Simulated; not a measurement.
`[AlH2][SiH]1CBC1` + `NCF` → `FC[NH][AlH2]` + `B1C[SiH2]C1` at 298.15 K and 1 bar (cleavage of the Al–Si bond).

Computed with an electronic-structure code on PBE0-D4/def2-TZVP structures; ΔE is electronic, products minus reactants. CCSD(T)/CBS adds triple-zeta CCSD(T) − MP2 to the extrapolated MP2 energy (def2 sets, frozen cores). One conformer a species, not always the lowest.

| species | CCSD(T)/CBS energy (Eh) | H − E (kJ/mol) | S (J/(mol·K)) |
| --- | --- | --- | --- |
| `[AlH2][SiH]1CBC1` | -636.77776 | 255.3 | 369.1 |
| `NCF` | -194.94856 | 164.0 | 258.8 |
| `FC[NH][AlH2]` | -437.58340 | 178.0 | 312.8 |
| `B1C[SiH2]C1` | -394.17615 | 232.5 | 294.1 |

H − E and S are ideal-gas, rigid-rotor, harmonic terms from PBE0-D4/def2-TZVP, for one conformer and one mirror image of each species. 1 Eh = 2625.50 kJ/mol, R = 8.31446 J/(mol·K).

By hand: ΔE, ΔH, ΔS and ΔG.

ΔE = (-437.58340) + (-394.17615) − (-636.77776) − (-194.94856) = -0.03323 Eh = -87.2 kJ/mol. Δ(H − E) = 178.0 + 232.5 − 255.3 − 164.0 = -8.8, so ΔH = -96.0 kJ/mol. ΔS = 312.8 + 294.1 − 369.1 − 258.8 = -21.0 J/(mol·K). ΔG = -96.0 − 298.15 × (-21.0)/1000 = -89.7 kJ/mol.

By hand: the equilibrium constant, and the temperature at which ΔG would vanish if ΔH and ΔS stayed fixed.

log₁₀ K = −ΔG/(RT ln 10) = 15.7. ΔG = 0 at ΔH/ΔS = 4571 K, far beyond where these terms or the molecules hold.

ΔH outweighs TΔS. A doubt of 5 kJ/mol in ΔE shifts log₁₀ K by 0.9 here. Other conformers and mirror images would add mixing entropy, several J/(mol·K) or more a flexible species. Modes under 60 cm⁻¹, often nearly free rotors, make the harmonic entropy too high. These are equilibria of isolated gas molecules and say nothing of rates. Largest T1 diagnostic: 0.013 (customary marks: 0.02 for closed shells, 0.045 for open ones).

Wall-clock times of runs on species here (7 to 13 atoms): PBE0-D4/def2-TZVP relaxation (4 runs), 8 to 42 s each; PBE0-D4/def2-TZVP vibrational analysis (4 runs), 32 s to 3.4 min each. They ran on 2 to 4 threads of various AMD EPYC and Arm Neoverse processors. The hosts were shared, and the program was a development build.
